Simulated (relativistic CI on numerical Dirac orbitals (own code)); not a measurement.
Calculated levels, Rg⁷⁹⁺

Method of calculation: Dirac-Coulomb-Breit CI, separate exchange-only KLI orbitals for each configuration, model QED, unscaled Slater integrals (own radial code, finite nucleus).

CI space (outside the closed core [Ar] 3d10): 4s²4p², 4s²4p4d, 4s4p³, 4s²4d², 4s²4p4f, 4p⁴, 4s4p²4d, 4s²4f², 4s4p²4f, 4s²4d4f, 4p²4d², 4s4p4d², 4p²4f², 4p³4d, 4s4p4d4f, 4p³4f, 4s²4d5s, 4s4p4f², 4s²4p5s, 4s²4f5s, 4p²4d4f, 4s²4p5p, 4s4p4d5s, 4p³5s, 4s²4p5d, 4s4p²5s, 4s4p4f5s, 4s²4p5f, 4s²4p5g, 4s²5s², 4p²4d5s, 4s4p²5p, 4p²4f5s, 4s²4p6s, 4s4p²5d, 4s4p²5f. Levels of other configurations are missing.

| No. | Configuration | Term | J | E (eV) | % | Lifetime (s) | jj configuration (%) |
| --- | --- | --- | --- | --- | --- | --- | --- |
| 41 | 4s4p²4d | ⁵F | 3 | 2284.78 | 40 | 7.74e-13 | 4s 4p1/2 4p3/2 4d3/2 (99) |
| 42 | 4s²4p4d | ³D° | 3 | 2290.40 | 67 | 2.38e-13 | 4p3/2 4d5/2 (98) |
| 43 | 4s²4p4d | ¹P° | 1 | 2296.87 | 61 | 3.53e-13 | 4p3/2 4d5/2 (99) |
| 44 | 4s4p²4d | ³G | 4 | 2300.64 | 33 | 4.89e-12 | 4s 4p1/2 4p3/2 4d3/2 (98) |
| 45 | 4s4p²4d | ³F | 2 | 2313.60 | 61 | 4.48e-14 | 4s 4p1/2 4p3/2 4d3/2 (96) |
| 46 | 4s4p²4d | ¹F | 3 | 2318.64 | 27 | 2.92e-14 | 4s 4p1/2 4p3/2 4d3/2 (99) |
| 47 | 4s4p²4d | ³D | 1 | 2320.77 | 26 | 2.81e-14 | 4s 4p1/2 4p3/2 4d3/2 (99) |
| 48 | 4s4p²4d | ³D | 2 | 2323.99 | 32 | 2.17e-14 | 4s 4p1/2 4p3/2 4d3/2 (95) |
| 49 | 4s4p²4d | ³D | 1 | 2325.01 | 35 | 2.77e-14 | 4s 4p1/2 4p3/2 4d3/2 (99) |
| 50 | 4s4p²4d | ³F | 3 | 2325.09 | 25 | 2.78e-14 | 4s 4p1/2 4p3/2 4d3/2 (99) |
| 51 | 4s4p²4d | ³D | 1 | 2349.23 | 36 | 1.42e-14 | 4s 4p1/2 4p3/2 4d3/2 (99) |
| 52 | 4s4p²4d | ³F | 2 | 2351.22 | 30 | 1.45e-14 | 4s 4p1/2 4p3/2 4d3/2 (90) |
| 53 | 4s4p²4d | ³P | 0 | 2353.65 | 67 | 1.60e-14 | 4s 4p1/2 4p3/2 4d3/2 (83) |
| 54 | 4s²4d² | ³F | 2 | 2425.19 | 62 | 1.20e-14 | 4d3/2^2 (89) |
| 55 | 4s4p²4d | ⁵D | 4 | 2438.37 | 46 | 5.07e-12 | 4s 4p1/2 4p3/2 4d5/2 (99) |
| 56 | 4s²4d² | ³P | 0 | 2442.60 | 57 | 1.17e-14 | 4d3/2^2 (89) |
| 57 | 4s4p²4d | ³G | 5 | 2457.54 | 64 | 1.91e-11 | 4s 4p1/2 4p3/2 4d5/2 (99) |
| 58 | 4s4p²4d | ³P | 2 | 2458.41 | 35 | 1.76e-13 | 4s 4p1/2 4p3/2 4d5/2 (98) |
| 59 | 4s4p²4d | ³F | 3 | 2468.55 | 40 | 2.94e-13 | 4s 4p1/2 4p3/2 4d5/2 (98) |
| 60 | 4s4p²4d | ³D | 3 | 2476.23 | 62 | 1.50e-13 | 4s 4p1/2 4p3/2 4d5/2 (98) |
| 61 | 4s4p²4d | ³P | 1 | 2478.25 | 33 | 3.43e-13 | 4s 4p1/2 4p3/2 4d5/2 (98) |
| 62 | 4s4p²4d | ³F | 4 | 2480.40 | 39 | 1.75e-13 | 4s 4p1/2 4p3/2 4d5/2 (96) |
| 63 | 4s4p²4d | ¹D | 2 | 2482.71 | 33 | 1.32e-13 | 4s 4p1/2 4p3/2 4d5/2 (97) |
| 64 | 4s4p²4d | ³D | 3 | 2488.18 | 43 | 3.55e-14 | 4s 4p1/2 4p3/2 4d5/2 (98) |
| 65 | 4s4p²4d | ³F | 4 | 2491.77 | 61 | 6.06e-14 | 4s 4p1/2 4p3/2 4d5/2 (95) |
| 66 | 4s4p²4d | ³D | 1 | 2493.45 | 37 | 7.89e-14 | 4s 4p1/2 4p3/2 4d5/2 (96) |
| 67 | 4s4p²4d | ³S | 1 | 2504.93 | 29 | 8.61e-14 | 4s 4p1/2 4p3/2 4d5/2 (97) |
| 68 | 4s4p²4d | ³P | 0 | 2505.36 | 53 | 1.92e-13 | 4s 4p1/2 4p3/2 4d5/2 (96) |
| 69 | 4s4p²4d | ³D | 2 | 2507.33 | 40 | 4.58e-14 | 4s 4p1/2 4p3/2 4d5/2 (95) |
| 70 | 4s4p²4d | ¹F | 3 | 2509.39 | 45 | 4.42e-14 | 4s 4p1/2 4p3/2 4d5/2 (95) |

Energies count from the lowest computed level; ° marks odd parity; lifetimes are radiative, by E1, M1, E2, M2 decay to levels of this space only. Filled j subshells are mostly left out of the jj labels.

The mean weight of the leading LS term, summed over parents, in these 30 levels is 44 %, and that of the leading jj configuration (from the same eigenvectors) 96 %, so jj coupling describes them better and the LS labels are nominal.

At this charge energies of transitions that change n are usually good to better than 1 %, and those within a shell (Δn = 0) to a few per cent.

LS names give the leading component of a level, which can be under half, so a name can repeat, a term be missing and a line seem to break the LS rules.

Cost: the run behind this needed 2.2 s of wall time on one thread (processor not recorded).
